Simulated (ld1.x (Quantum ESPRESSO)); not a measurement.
**Building the RRKJ potential for Pt (PBE, fully relativistic).**

Input for ld1.x (Quantum ESPRESSO) 7.5:

```
&input
   title='Pt', zed=78., rel=2, dft='PBE', iswitch=3,
   config='[Xe] 4f14 5d9 6s1 6p0', rel_dist='average',
   nld=5, rlderiv=2.30, eminld=-6.0, emaxld=5.0, deld=0.02
 /
 &inputp
   pseudotype=2, tm=.false., lloc=0,
   nlcc=.false.,
   file_pseudopw='Pt.UPF', file_wfcaegen='ae.wfc', file_wfcncgen='nc.wfc', file_beta='beta', file_chi='chi'
 /
3
5P  2  1   6.00   0.00  1.55  1.55  0.0
5D  3  2   9.00   0.00  2.10  2.10  0.0
6S  1  0   1.00   0.00  2.05  2.05  0.0
 &test
   configts(1)='5p6 5d9 6s1 6p0'
 /
```

Command:

```bash
ld1.x < Pt.in > Pt.out
```

The program printed (shortened: banner, matrices, multipoles, cross overlaps and the repeated all-electron block are left out):

```
Program LD1 v.7.5
 state nlj           5           2   1.5000000000000000       not converged
 state nlj           5           2   2.5000000000000000       not converged
 state nlj           5           1  0.50000000000000000       not converged
 state nlj           5           1   1.5000000000000000       not converged
 state nlj           4           3   2.5000000000000000       not converged
 state nlj           4           3   3.5000000000000000       not converged
 state nlj           5           2   1.5000000000000000       not converged
 state nlj           5           2   2.5000000000000000       not converged
 state nlj           6           0  0.50000000000000000       not converged
 state nlj           6           1  0.50000000000000000       not converged
 state nlj           6           1   1.5000000000000000       not converged
 classical turning point too close to mesh           6           1           1
 classical turning point too close to mesh           6           1          -2
     --------------------------- All-electron run ----------------------------

     Pt
     dirac relativistic calculation

     atomic number is 78.00
     dft =PBE   lsd =0 sic =0 latt =0  beta=0.20 tr2=1.0E-14
     Exchange-correlation= PBE
                           (   1   4   3   4   0   0   0)
     mesh =1277 r(mesh) =  98.81913 a.u. xmin = -7.00 dx = 0.01250
     1 Ry =  13.60569312 eV, c = 137.03599908

     n l j   nl                  e(Ry)          e(Ha)          e(eV)
     Spin orbit split results
     1 0 0.5 1S 1( 2.00)     -5756.0208     -2878.0104    -78314.6532
     2 0 0.5 2S 1( 2.00)     -1010.3686      -505.1843    -13746.7649
     2 1 0.5 2P 1( 2.00)      -968.2268      -484.1134    -13173.3968
     2 1 1.5 2P 1( 4.00)      -841.1304      -420.5652    -11444.1621
     3 0 0.5 3S 1( 2.00)      -237.3036      -118.6518     -3228.6805
     3 1 0.5 3P 1( 2.00)      -218.4220      -109.2110     -2971.7826
     3 1 1.5 3P 1( 4.00)      -190.4826       -95.2413     -2591.6482
     4 0 0.5 4S 1( 2.00)       -50.9914       -25.4957      -693.7730
     4 1 0.5 4P 1( 2.00)       -42.9855       -21.4927      -584.8470
     4 1 1.5 4P 1( 4.00)       -36.3320       -18.1660      -494.3217
     3 2 1.5 3D 1( 4.00)      -159.1087       -79.5543     -2164.7838
     3 2 2.5 3D 1( 6.00)      -153.0881       -76.5440     -2082.8695
     5 0 0.5 5S 1( 2.00)        -7.4658        -3.7329      -101.5780
     5 1 0.5 5P 1( 2.00)        -4.9166        -2.4583       -66.8935
     5 1 1.5 5P 1( 4.00)        -3.8199        -1.9099       -51.9720
     4 2 1.5 4D 1( 4.00)       -23.2379       -11.6189      -316.1673
     4 2 2.5 4D 1( 6.00)       -22.0008       -11.0004      -299.3364
     4 3 2.5 4F 1( 6.00)        -5.2780        -2.6390       -71.8111
     4 3 3.5 4F 1( 8.00)        -5.0242        -2.5121       -68.3576
     5 2 1.5 5D 1( 3.60)        -0.5127        -0.2564        -6.9760
     5 2 2.5 5D 1( 5.40)        -0.4151        -0.2076        -5.6481
     6 0 0.5 6S 1( 1.00)        -0.4171        -0.2086        -5.6752
     6 1 0.5 6P 1( 0.00)        -0.0892        -0.0446        -1.2137
     6 1 1.5 6P 1( 0.00)        -0.0540        -0.0270        -0.7341
     Averaged results
     1 0     1S 1( 2.00)     -5756.0208     -2878.0104    -78314.6532
     2 0     2S 1( 2.00)     -1010.3686      -505.1843    -13746.7649
     2 1     2P 1( 6.00)      -883.4959      -441.7479    -12020.5737
     3 0     3S 1( 2.00)      -237.3036      -118.6518     -3228.6805
     3 1     3P 1( 6.00)      -199.7958       -99.8979     -2718.3597
     4 0     4S 1( 2.00)       -50.9914       -25.4957      -693.7730
     4 1     4P 1( 6.00)       -38.5498       -19.2749      -524.4968
     3 2     3D 1(10.00)      -155.4963       -77.7482     -2115.6352
     5 0     5S 1( 2.00)        -7.4658        -3.7329      -101.5780
     5 1     5P 1( 6.00)        -4.1854        -2.0927       -56.9458
     4 2     4D 1(10.00)       -22.4956       -11.2478      -306.0687
     4 3     4F 1(14.00)        -5.1330        -2.5665       -69.8377
     5 2     5D 1( 9.00)        -0.4542        -0.2271        -6.1793
     6 0     6S 1( 1.00)        -0.4171        -0.2086        -5.6752
     6 1     6P 1( 0.00)        -0.0657        -0.0329        -0.8940

     final scf error:  5.3E-15 reached in  37 iterations

     Etot =  -36893.529861 Ry,  -18446.764931 Ha, -501962.045516 eV

     Ekin =   42227.786344 Ry,   21113.893172 Ha,  574538.302255 eV
     Encl =  -92784.127497 Ry,  -46392.063749 Ha,-1262392.365415 eV
     Eh   =   14377.243897 Ry,    7188.621948 Ha,  195612.368416 eV
     Exc  =    -714.432604 Ry,    -357.216302 Ha,   -9720.350772 eV

     normalization and overlap integrals

     s(1S/1S) =  1.000000  <r> =   0.0171  <r2> =    0.0004  r(max) =   0.0106
     s(2S/2S) =  1.000000  <r> =   0.0717  <r2> =    0.0061  r(max) =   0.0612
     s(2P/2P) =  1.000000  <r> =   0.0591  <r2> =    0.0044  r(max) =   0.0459
     s(2P/2P) =  1.000000  <r> =   0.0675  <r2> =    0.0055  r(max) =   0.0526
     s(3S/3S) =  1.000000  <r> =   0.1865  <r2> =    0.0399  r(max) =   0.1726
     s(3P/3P) =  1.000000  <r> =   0.1768  <r2> =    0.0365  r(max) =   0.1622
     s(3P/3P) =  1.000000  <r> =   0.1923  <r2> =    0.0429  r(max) =   0.1770
     s(4S/4S) =  1.000000  <r> =   0.4149  <r2> =    0.1945  r(max) =   0.3890
     s(4P/4P) =  1.000000  <r> =   0.4179  <r2> =    0.1989  r(max) =   0.3890
     s(4P/4P) =  1.000000  <r> =   0.4518  <r2> =    0.2321  r(max) =   0.4193
     s(3D/3D) =  1.000000  <r> =   0.1676  <r2> =    0.0330  r(max) =   0.1378
     s(3D/3D) =  1.000000  <r> =   0.1723  <r2> =    0.0347  r(max) =   0.1413
     s(5S/5S) =  1.000000  <r> =   0.9534  <r2> =    1.0207  r(max) =   0.8657
     s(5P/5P) =  1.000000  <r> =   1.0351  <r2> =    1.2128  r(max) =   0.9215
     s(5P/5P) =  1.000000  <r> =   1.1358  <r2> =    1.4624  r(max) =   1.0058
     s(4D/4D) =  1.000000  <r> =   0.4617  <r2> =    0.2467  r(max) =   0.4141
     s(4D/4D) =  1.000000  <r> =   0.4729  <r2> =    0.2587  r(max) =   0.4246
     s(4F/4F) =  1.000000  <r> =   0.5126  <r2> =    0.3202  r(max) =   0.3842
     s(4F/4F) =  1.000000  <r> =   0.5199  <r2> =    0.3296  r(max) =   0.3890
     s(5D/5D) =  1.000000  <r> =   1.6481  <r2> =    3.2930  r(max) =   1.2439
     s(5D/5D) =  1.000000  <r> =   1.7383  <r2> =    3.6966  r(max) =   1.2754
     s(6S/6S) =  1.000000  <r> =   2.9327  <r2> =    9.9327  r(max) =   2.3828
     s(6P/6P) =  1.000000  <r> =   4.4746  <r2> =   24.1559  r(max) =   3.2569
     s(6P/6P) =  1.000000  <r> =   5.2908  <r2> =   33.9793  r(max) =   3.8798

     ------------------------ End of All-electron run ------------------------

     --------------------- Generating NC pseudopotential ---------------------

      Generating local pot.: lloc=0, matching radius rcloc =   2.0500

     Fully relativistic calculation: |psi|^2

     Wfc 5P LC norm =  0.99953299 SC norm =  0.00046696 missing  0.00000004

     Wfc 5P LC norm =  0.99960636 SC norm =  0.00039338 missing  0.00000027

     Wfc 5D LC norm =  0.99980254 SC norm =  0.00019743 missing  0.00000003

     Wfc 5D LC norm =  0.99982018 SC norm =  0.00017551 missing  0.00000431

      Wfc   5P  rcut= 1.558  Estimated cut-off energy=       75.92 Ry
      This function has    0 nodes for 0 < r <    1.558

      Wfc   5P  rcut= 1.558  Estimated cut-off energy=       75.16 Ry
      This function has    0 nodes for 0 < r <    1.558

      Wfc   5D  rcut= 2.103  Estimated cut-off energy=       53.27 Ry
      This function has    0 nodes for 0 < r <    2.103

      Wfc   5D  rcut= 2.103  Estimated cut-off energy=       53.14 Ry
      This function has    0 nodes for 0 < r <    2.103

     ------------------- End of pseudopotential generation -------------------

 state nlj           5           2   1.5000000000000000       not converged
 state nlj           5           2   2.5000000000000000       not converged
 state nlj           5           1  0.50000000000000000       not converged
 state nlj           5           1   1.5000000000000000       not converged
 state nlj           4           3   2.5000000000000000       not converged
 state nlj           4           3   3.5000000000000000       not converged
 state nlj           5           2   1.5000000000000000       not converged
 state nlj           5           2   2.5000000000000000       not converged
 state nlj           6           0  0.50000000000000000       not converged
 state nlj           6           1  0.50000000000000000       not converged
 state nlj           6           1   1.5000000000000000       not converged
 classical turning point too close to mesh           6           1           1
 classical turning point too close to mesh           6           1          -2
     Computing logarithmic derivative in   2.30957
     Message from routine run_pseudo:
     Warning: convergence not achieved
     Computing logarithmic derivative in   2.30957
     Computing the partial wave expansion
       no projector for channel:   0
     R is outside the sphere for l=    1 j= 0.50
     R is outside the sphere for l=    1 j= 1.50
     R is outside the sphere for l=    2 j= 1.50
     R is outside the sphere for l=    2 j= 2.50

     ---------------------- Testing the pseudopotential ----------------------

     Pt
     dirac relativistic calculation

     atomic number is 78.00   valence charge is 16.00
     dft =PBE   lsd =0 sic =0 latt =0  beta=0.20 tr2=1.0E-14
     mesh =1277 r(mesh) =  98.81913 xmin = -7.00 dx = 0.01250

     n l  j  nl             e AE (Ry)       e PS (Ry)    De AE-PS (Ry)
     2 1 0.5 5P   1( 2.00)       -4.91658       -4.91658       -0.00000
     2 1 1.5 5P   1( 4.00)       -3.81987       -3.81987       -0.00000
     3 2 1.5 5D   1( 3.60)       -0.51273       -0.51273       -0.00000
     3 2 2.5 5D   1( 5.40)       -0.41513       -0.41513        0.00000
     1 0 0.5 6S   1( 1.00)       -0.41712       -0.41712        0.00000
     3 1 0.5 6P   1( 0.00)       -0.08921       -0.04903       -0.04018  !
     3 1 1.5 6P   1( 0.00)       -0.05396       -0.03540       -0.01855  !

     eps = 3.1E-12  iter =201

     Etot =  -36893.529861 Ry,  -18446.764931 Ha, -501962.045516 eV
     Etotps =  -176.095964 Ry,     -88.047982 Ha,   -2395.907651 eV

     Ekin =      67.799196 Ry,      33.899598 Ha,     922.455060 eV
     Encl =    -272.423733 Ry,    -136.211866 Ha,   -3706.513706 eV
     Ehrt =     152.128340 Ry,      76.064170 Ha,    2069.811505 eV
     Ecxc =     -18.765257 Ry,      -9.382629 Ha,    -255.314333 eV
     Epseu=    -104.834510 Ry,     -52.417255 Ha,   -1426.346178 eV

     ---------------------- End of pseudopotential test ----------------------
```

Generation and configuration tests took about 6.9 s on one core of a shared server CPU.

Transferability test of the new file with ld1.x, input:

```
&input
   title='Pt', zed=78., rel=2, dft='PBE', iswitch=2,
   config='[Xe] 4f14 5d9 6s1 6p0', rel_dist='average'
 /
 &test
   file_pseudo='Pt.UPF', nconf=8,
   configts(1)='5p6 5d9 6s1 6p0',
   configts(2)='5p6 5d9 6s0 6p0',
   configts(3)='5p6 5d8 6s0 6p0',
   configts(4)='5p6 5d7 6s0 6p0',
   configts(5)='5p6 5d9 6s0 6p1',
   configts(6)='5p6 5d9 6s0.5 6p0',
   configts(7)='5p5 5d9 6s1 6p0',
   configts(8)='5p6 5d8 6s2 6p0'
 /
```

```bash
ld1.x < Pt.test.in > Pt.test.out
```

Pseudopotential blocks of its output, shortened (energy terms left out; the distinct warnings before each block abridged to one line each):

```
     Warning: convergence not achieved
     ---------------------- Testing the pseudopotential ----------------------

     n l  j  nl             e AE (Ry)       e PS (Ry)    De AE-PS (Ry)
     2 1 0.5 5P   1( 2.00)       -4.91658       -4.91658       -0.00000
     2 1 1.5 5P   1( 4.00)       -3.81987       -3.81987       -0.00000
     3 2 1.5 5D   1( 3.60)       -0.51273       -0.51273       -0.00000
     3 2 2.5 5D   1( 5.40)       -0.41513       -0.41513        0.00000
     1 0 0.5 6S   1( 1.00)       -0.41712       -0.41712        0.00000
     3 1 0.5 6P   1( 0.00)       -0.08921       -0.04903       -0.04018  !
     3 1 1.5 6P   1( 0.00)       -0.05396       -0.03540       -0.01855  !

     eps = 1.8E-11  iter =201

     Etot =  -36893.529861 Ry,  -18446.764931 Ha, -501962.045516 eV
     Etotps =  -176.095964 Ry,     -88.047982 Ha,   -2395.907651 eV

     ---------------------- End of pseudopotential test ----------------------

          ---------------------- Testing the pseudopotential ----------------------

     n l  j  nl             e AE (Ry)       e PS (Ry)    De AE-PS (Ry)
     2 1 0.5 5P   1( 2.00)       -5.52292       -5.51729       -0.00563  !
     2 1 1.5 5P   1( 4.00)       -4.42856       -4.42441       -0.00415
     3 2 1.5 5D   1( 3.60)       -1.11359       -1.11312       -0.00046
     3 2 2.5 5D   1( 5.40)       -1.01283       -1.01248       -0.00035
     1 0 0.5 6S   1( 0.00)       -0.94733       -0.94858        0.00126
     3 1 0.5 6P   1( 0.00)       -0.54153       -0.45762       -0.08391  !
     3 1 1.5 6P   1( 0.00)       -0.47186       -0.42506       -0.04681  !

     eps = 6.9E-15  iter = 10

     Etot =  -36892.852916 Ry,  -18446.426458 Ha, -501952.835210 eV
     Etotps =  -175.418478 Ry,     -87.709239 Ha,   -2386.689979 eV
     dEtot_ae =       0.676945 Ry
     dEtot_ps =       0.677486 Ry,   Delta E=      -0.000541 Ry

     ---------------------- End of pseudopotential test ----------------------

          ---------------------- Testing the pseudopotential ----------------------

     n l  j  nl             e AE (Ry)       e PS (Ry)    De AE-PS (Ry)
     2 1 0.5 5P   1( 2.00)       -6.44912       -6.45701        0.00789  !
     2 1 1.5 5P   1( 4.00)       -5.34558       -5.35321        0.00762  !
     3 2 1.5 5D   1( 3.20)       -1.96845       -1.97359        0.00514  !
     3 2 2.5 5D   1( 4.80)       -1.85787       -1.86276        0.00489
     1 0 0.5 6S   1( 0.00)       -1.62654       -1.62900        0.00246
     3 1 0.5 6P   1( 0.00)       -1.13454       -0.99138       -0.14316  !
     3 1 1.5 6P   1( 0.00)       -1.02595       -0.93898       -0.08696  !

     eps = 4.0E-15  iter = 10

     Etot =  -36891.384325 Ry,  -18445.692162 Ha, -501932.854004 eV
     Etotps =  -173.947843 Ry,     -86.973922 Ha,   -2366.680974 eV
     dEtot_ae =       2.145537 Ry
     dEtot_ps =       2.148121 Ry,   Delta E=      -0.002585 Ry

     ---------------------- End of pseudopotential test ----------------------

          ---------------------- Testing the pseudopotential ----------------------

     n l  j  nl             e AE (Ry)       e PS (Ry)    De AE-PS (Ry)
     2 1 0.5 5P   1( 2.00)       -7.48611       -7.51208        0.02597  !
     2 1 1.5 5P   1( 4.00)       -6.36890       -6.39233        0.02343  !
     3 2 1.5 5D   1( 2.80)       -2.92008       -2.93261        0.01253  !
     3 2 2.5 5D   1( 4.20)       -2.79930       -2.81123        0.01193  !
     1 0 0.5 6S   1( 0.00)       -2.37723       -2.38383        0.00660  !
     3 1 0.5 6P   1( 0.00)       -1.80805       -1.59695       -0.21110  !
     3 1 1.5 6P   1( 0.00)       -1.66112       -1.52562       -0.13550  !

     eps = 7.0E-17  iter = 12

     Etot =  -36889.016654 Ry,  -18444.508327 Ha, -501900.640210 eV
     Etotps =  -171.571659 Ry,     -85.785829 Ha,   -2334.351337 eV
     dEtot_ae =       4.513207 Ry
     dEtot_ps =       4.524306 Ry,   Delta E=      -0.011099 Ry

     ---------------------- End of pseudopotential test ----------------------

          ---------------------- Testing the pseudopotential ----------------------

     n l  j  nl             e AE (Ry)       e PS (Ry)    De AE-PS (Ry)
     2 1 0.5 5P   1( 2.00)       -5.06513       -5.10210        0.03697  !
     2 1 1.5 5P   1( 4.00)       -3.96952       -4.00795        0.03842  !
     3 2 1.5 5D   1( 3.60)       -0.65577       -0.69573        0.03996  !
     3 2 2.5 5D   1( 5.40)       -0.55623       -0.59583        0.03960  !
     1 0 0.5 6S   1( 0.00)       -0.52294       -0.55475        0.03180  !
     3 1 0.5 6P   1( 0.33)       -0.16783       -0.13635       -0.03148  !
     3 1 1.5 6P   1( 0.67)       -0.12328       -0.11721       -0.00607  !

     eps = 8.7E-16  iter = 17

     Etot =  -36893.162165 Ry,  -18446.581082 Ha, -501957.042749 eV
     Etotps =  -175.692655 Ry,     -87.846328 Ha,   -2390.420350 eV
     dEtot_ae =       0.367697 Ry
     dEtot_ps =       0.403309 Ry,   Delta E=      -0.035613 Ry

     ---------------------- End of pseudopotential test ----------------------

          Warning: convergence not achieved
     ---------------------- Testing the pseudopotential ----------------------

     n l  j  nl             e AE (Ry)       e PS (Ry)    De AE-PS (Ry)
     2 1 0.5 5P   1( 2.00)       -5.20829       -5.20546       -0.00283
     2 1 1.5 5P   1( 4.00)       -4.11285       -4.11072       -0.00213
     3 2 1.5 5D   1( 3.60)       -0.80288       -0.80254       -0.00034
     3 2 2.5 5D   1( 5.40)       -0.70380       -0.70352       -0.00028
     1 0 0.5 6S   1( 0.50)       -0.67431       -0.67482        0.00051
     3 1 0.5 6P   1( 0.00)       -0.30443       -0.24152       -0.06291  !
     3 1 1.5 6P   1( 0.00)       -0.25089       -0.21788       -0.03302  !

     eps = 9.8E-10  iter =201

     Etot =  -36893.257721 Ry,  -18446.628861 Ha, -501958.342863 eV
     Etotps =  -175.823720 Ry,     -87.911860 Ha,   -2392.203572 eV
     dEtot_ae =       0.272140 Ry
     dEtot_ps =       0.272245 Ry,   Delta E=      -0.000105 Ry

     ---------------------- End of pseudopotential test ----------------------

          Warning: convergence not achieved
     ---------------------- Testing the pseudopotential ----------------------

     n l  j  nl             e AE (Ry)       e PS (Ry)    De AE-PS (Ry)
     2 1 0.5 5P   1( 1.67)       -5.87210       -5.91474        0.04263  !
     2 1 1.5 5P   1( 3.33)       -4.75257       -4.78678        0.03421  !
     3 2 1.5 5D   1( 3.60)       -1.34822       -1.35979        0.01158  !
     3 2 2.5 5D   1( 5.40)       -1.23623       -1.24690        0.01067  !
     1 0 0.5 6S   1( 1.00)       -1.04137       -1.03779       -0.00358
     3 1 0.5 6P   1( 0.00)       -0.60134       -0.49631       -0.10503  !
     3 1 1.5 6P   1( 0.00)       -0.52047       -0.46059       -0.05988  !

     eps = 4.8E-14  iter =201

     Etot =  -36888.888607 Ry,  -18444.444304 Ha, -501898.898038 eV
     Etotps =  -171.437019 Ry,     -85.718510 Ha,   -2332.519475 eV
     dEtot_ae =       4.641254 Ry
     dEtot_ps =       4.658945 Ry,   Delta E=      -0.017691 Ry

     ---------------------- End of pseudopotential test ----------------------

          ---------------------- Testing the pseudopotential ----------------------

     n l  j  nl             e AE (Ry)       e PS (Ry)    De AE-PS (Ry)
     2 1 0.5 5P   1( 2.00)       -5.11068       -5.12596        0.01528  !
     2 1 1.5 5P   1( 4.00)       -4.00545       -4.01788        0.01243  !
     3 2 1.5 5D   1( 3.20)       -0.65545       -0.65958        0.00413
     3 2 2.5 5D   1( 4.80)       -0.55152       -0.55525        0.00373
     1 0 0.5 6S   1( 2.00)       -0.47857       -0.47727       -0.00129
     3 1 0.5 6P   1( 0.00)       -0.11948       -0.06646       -0.05303  !
     3 1 1.5 6P   1( 0.00)       -0.07488       -0.04940       -0.02548  !

     eps = 2.9E-15  iter =112

     Etot =  -36893.454917 Ry,  -18446.727459 Ha, -501961.025850 eV
     Etotps =  -176.018504 Ry,     -88.009252 Ha,   -2394.853751 eV
     dEtot_ae =       0.074944 Ry
     dEtot_ps =       0.077460 Ry,   Delta E=      -0.002516 Ry

     ---------------------- End of pseudopotential test ----------------------
```
